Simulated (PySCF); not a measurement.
PySCF input (TPSSh/def2-TZVPD):

```python
from pyscf import gto, scf, dft

mol = gto.M(
    atom='''
    B    -0.00000000   -0.00000000   -1.53551455
    Br    0.00000000    0.00000000    0.21935922
    ''',
    basis='def2-tzvpd',
    charge=1,
    spin=1,
    symmetry='C2v',
    verbose=4,
)

mf = dft.UKS(mol, xc='tpssh').density_fit(auxbasis='def2-universal-jkfit')
mf.grids.level = 3
mf.conv_tol = 1e-9
mf.max_cycle = 100
mf.max_memory = 1500
mf.kernel()
if not mf.converged:
    mf = mf.newton()
    mf.kernel(mf.make_rdm1())
mf.analyze()
```

Output:

```
PySCF version 2.14.0

[INPUT] verbose = 4
[INPUT] num. atoms = 2
[INPUT] num. electrons = 39
[INPUT] charge = 1
[INPUT] spin (= nelec alpha-beta = 2S) = 1
[INPUT] symmetry C2v subgroup None
[INPUT] Mole.unit = angstrom
[INPUT] Symbol           X                Y                Z      unit          X                Y                Z       unit  Magmom
[INPUT]  1 B      0.000000000000   0.000000000000  -1.535514550000 AA    0.000000000000   0.000000000000  -2.901701959785 Bohr   0.0
[INPUT]  2 Br     0.000000000000   0.000000000000   0.219359220000 AA    0.000000000000   0.000000000000   0.414528848698 Bohr   0.0

nuclear repulsion = 52.770753939185
point group symmetry = Coov, use subgroup C2v
symmetry origin: [ 0.00000000e+00  0.00000000e+00 -2.36215771e-09]
symmetry axis x: [1. 0. 0.]
symmetry axis y: [0. 1. 0.]
symmetry axis z: [0. 0. 1.]
num. orbitals of irrep A1 = 42
num. orbitals of irrep A2 = 10
num. orbitals of irrep B1 = 21
num. orbitals of irrep B2 = 21
number of shells = 32
number of NR pGTOs = 164
number of NR cGTOs = 94
basis = def2-tzvpd
ecp = {}

******** <class 'pyscf.df.df_jk.DFSymAdaptedUKS'> ********
method = DFSymAdaptedUKS
initial guess = minao
damping factor = 0
level_shift factor = 0
DIIS = <class 'pyscf.scf.diis.CDIIS'>
diis_start_cycle = 1
diis_space = 8
diis_damp = 0
SCF conv_tol = 1e-09
SCF conv_tol_grad = None
SCF max_cycles = 100
direct_scf = False
number electrons alpha = 20  beta = 19
XC library pyscf.dft.libxc version 7.1.2
    S. Lehtola, C. Steigemann, M. J. T. Oliveira, and M. A. L. Marques,  SoftwareX 7, 1–5 (2018)
XC functionals = tpssh
    V. N. Staroverov, G. E. Scuseria, J. Tao, and J. P. Perdew,  J. Chem. Phys. 119, 12129 (2003)
radial grids:
    Treutler-Ahlrichs [JCP 102, 346 (1995); DOI:10.1063/1.469408] (M4) radial grids

becke partition: Becke, JCP 88, 2547 (1988); DOI:10.1063/1.454033
pruning grids: <function nwchem_prune>
grids dens level: 3
symmetrized grids: C2v
atomic radii adjust function: <function treutler_atomic_radii_adjust>
small_rho_cutoff = 0
Freeze 0 electrons in irreps []
    39 free electrons in irreps A1 A2 B1 B2
Set gradient conv threshold to 3.16228e-05
tot grids = 34472
[...]
beta  HOMO (B1) = -0.614796635668134  LUMO (A1) = -0.458299719755045
  HOMO = -0.59253268465  LUMO = -0.458299719755  gap/eV = 3.65267
Extra cycle  E= -2598.50639152877  delta_E= 2.73e-12  |g|= 3.52e-06  |ddm|= 5.47e-06
converged SCF energy = -2598.50639152877  <S^2> = 0.75960147  2S+1 = 2.0095785
**** SCF Summaries ****
Total Energy =                       -2598.506391528770109
Nuclear Repulsion Energy =              52.770753939185042
One-electron Energy =                -3706.785111623472403
Two-electron Energy =                 1055.507966155517352
Two-electron Coulomb Energy =         1150.451186840855144
DFT Exchange-Correlation Energy =      -94.943220685337863
HOMO-LUMO gap [eV] =                     3.652665024360967
Wave-function symmetry = A1
alpha occupancy for each irrep:     A1   A2   B1   B2
                                    11    1    4    4
beta  occupancy for each irrep:     A1   A2   B1   B2
                                    10    1    4    4
**** MO energy ****
alpha MO #1 (A1 #1), energy= -482.892052646568 occ= 1
alpha MO #2 (A1 #2), energy= -62.6049260084227 occ= 1
alpha MO #3 (A1 #3), energy= -56.3905990866616 occ= 1
alpha MO #4 (B1 #1), energy= -56.388448443663 occ= 1
alpha MO #5 (B2 #1), energy= -56.3884484436629 occ= 1
alpha MO #6 (A1 #4), energy= -8.95128095182218 occ= 1
alpha MO #7 (A1 #5), energy= -7.15180206701932 occ= 1
alpha MO #8 (A1 #6), energy= -6.7699134304163 occ= 1
alpha MO #9 (B1 #2), energy= -6.76313611116406 occ= 1
alpha MO #10 (B2 #2), energy= -6.76313611116407 occ= 1
alpha MO #11 (A1 #7), energy= -2.89451222566997 occ= 1
alpha MO #12 (B1 #3), energy= -2.89190244747911 occ= 1
alpha MO #13 (B2 #3), energy= -2.89190244747909 occ= 1
alpha MO #14 (A2 #1), energy= -2.88664934637113 occ= 1
alpha MO #15 (A1 #8), energy= -2.88664022989273 occ= 1
alpha MO #16 (A1 #9), energy= -1.09864113206024 occ= 1
alpha MO #17 (A1 #10), energy= -0.759653819156135 occ= 1
alpha MO #18 (B1 #4), energy= -0.61705955085539 occ= 1
alpha MO #19 (B2 #4), energy= -0.61705955085539 occ= 1
alpha MO #20 (A1 #11), energy= -0.592532684649825 occ= 1
alpha MO #21 (B1 #5), energy= -0.381920373602191 occ= 0
alpha MO #22 (B2 #5), energy= -0.38192037360219 occ= 0
alpha MO #23 (A1 #12), energy= -0.187185544031385 occ= 0
alpha MO #24 (A1 #13), energy= -0.163841987086759 occ= 0
alpha MO #25 (B1 #6), energy= -0.110578662917248 occ= 0
alpha MO #26 (B2 #6), energy= -0.110578662917248 occ= 0
alpha MO #27 (A1 #14), energy= -0.0995447635959975 occ= 0
alpha MO #28 (A2 #2), energy= -0.0995445604368563 occ= 0
alpha MO #29 (A1 #15), energy= -0.0989048445027173 occ= 0
alpha MO #30 (A1 #16), energy= -0.0834989478137089 occ= 0
alpha MO #31 (B1 #7), energy= -0.0315209659838804 occ= 0
alpha MO #32 (B2 #7), energy= -0.0315209659838835 occ= 0
alpha MO #33 (B1 #8), energy= -0.0196188989910904 occ= 0
alpha MO #34 (B2 #8), energy= -0.0196188989910908 occ= 0
alpha MO #35 (A1 #17), energy= 0.0105431491475704 occ= 0
alpha MO #36 (A1 #18), energy= 0.011951110773525 occ= 0
alpha MO #37 (A2 #3), energy= 0.0119511480634711 occ= 0
alpha MO #38 (A1 #19), energy= 0.0358163952003014 occ= 0
alpha MO #39 (B1 #9), energy= 0.0377206604512539 occ= 0
alpha MO #40 (B2 #9), energy= 0.0377206604512748 occ= 0
alpha MO #41 (A1 #20), energy= 0.0605952197751289 occ= 0
alpha MO #42 (A1 #21), energy= 0.110734638632479 occ= 0
alpha MO #43 (A2 #4), energy= 0.182639399005273 occ= 0
alpha MO #44 (A1 #22), energy= 0.182639522919125 occ= 0
alpha MO #45 (B1 #10), energy= 0.200623036373461 occ= 0
alpha MO #46 (B2 #10), energy= 0.200623036373463 occ= 0
alpha MO #47 (B1 #11), energy= 0.288723728707422 occ= 0
alpha MO #48 (B2 #11), energy= 0.288723728707449 occ= 0
alpha MO #49 (A1 #23), energy= 0.308420622523599 occ= 0
alpha MO #50 (A2 #5), energy= 0.309271779029921 occ= 0
alpha MO #51 (A1 #24), energy= 0.309272408025993 occ= 0
alpha MO #52 (A1 #25), energy= 0.320409830166164 occ= 0
alpha MO #53 (B1 #12), energy= 0.403714770135165 occ= 0
alpha MO #54 (B2 #12), energy= 0.403714770135154 occ= 0
alpha MO #55 (A1 #26), energy= 0.510007547596393 occ= 0
alpha MO #56 (A1 #27), energy= 0.616848522331965 occ= 0
alpha MO #57 (B1 #13), energy= 0.675174110335231 occ= 0
alpha MO #58 (B2 #13), energy= 0.675174110335222 occ= 0
alpha MO #59 (A1 #28), energy= 0.77744226384533 occ= 0
alpha MO #60 (A1 #29), energy= 0.981221753672243 occ= 0
alpha MO #61 (B1 #14), energy= 1.08964212608624 occ= 0
alpha MO #62 (B2 #14), energy= 1.08964212608624 occ= 0
alpha MO #63 (A1 #30), energy= 1.09503791631794 occ= 0
alpha MO #64 (A2 #6), energy= 1.09504657649188 occ= 0
alpha MO #65 (A1 #31), energy= 1.16147132454535 occ= 0
alpha MO #66 (B1 #15), energy= 1.18301745786921 occ= 0
alpha MO #67 (B2 #15), energy= 1.18301745786921 occ= 0
alpha MO #68 (A2 #7), energy= 1.23270596077644 occ= 0
alpha MO #69 (A1 #32), energy= 1.23271659120215 occ= 0
alpha MO #70 (B1 #16), energy= 1.36127348032779 occ= 0
alpha MO #71 (B2 #16), energy= 1.36127348032778 occ= 0
alpha MO #72 (B1 #17), energy= 1.42067135248109 occ= 0
alpha MO #73 (B2 #17), energy= 1.42067135248108 occ= 0
alpha MO #74 (A1 #33), energy= 1.50377180318467 occ= 0
alpha MO #75 (B1 #18), energy= 1.52329911094336 occ= 0
alpha MO #76 (B2 #18), energy= 1.52329911094335 occ= 0
alpha MO #77 (A1 #34), energy= 1.558609315134 occ= 0
alpha MO #78 (A2 #8), energy= 1.55861099281258 occ= 0
alpha MO #79 (A1 #35), energy= 1.67854327661745 occ= 0
alpha MO #80 (B1 #19), energy= 1.6796041578775 occ= 0
alpha MO #81 (B2 #19), energy= 1.6796041578775 occ= 0
alpha MO #82 (A1 #36), energy= 1.69945119694978 occ= 0
alpha MO #83 (A2 #9), energy= 1.69945185775113 occ= 0
alpha MO #84 (A1 #37), energy= 2.22603838898967 occ= 0
alpha MO #85 (B1 #20), energy= 2.25713751716596 occ= 0
alpha MO #86 (B2 #20), energy= 2.25713751716596 occ= 0
alpha MO #87 (A1 #38), energy= 2.49982433145047 occ= 0
alpha MO #88 (A1 #39), energy= 3.83573416719311 occ= 0
alpha MO #89 (A2 #10), energy= 3.83583906592471 occ= 0
alpha MO #90 (B1 #21), energy= 3.9227489451894 occ= 0
alpha MO #91 (B2 #21), energy= 3.92274894518938 occ= 0
alpha MO #92 (A1 #40), energy= 4.01036794487264 occ= 0
alpha MO #93 (A1 #41), energy= 7.3984171240353 occ= 0
alpha MO #94 (A1 #42), energy= 13.3716511002828 occ= 0
beta  MO #1 (A1 #1), energy= -482.891881149105 occ= 1
beta  MO #2 (A1 #2), energy= -62.6048538387795 occ= 1
beta  MO #3 (A1 #3), energy= -56.3898593313154 occ= 1
beta  MO #4 (B1 #1), energy= -56.3885823004436 occ= 1
beta  MO #5 (B2 #1), energy= -56.3885823004436 occ= 1
beta  MO #6 (A1 #4), energy= -8.95102469006512 occ= 1
beta  MO #7 (A1 #5), energy= -7.13379805767164 occ= 1
beta  MO #8 (A1 #6), energy= -6.76846453574436 occ= 1
[...]
```
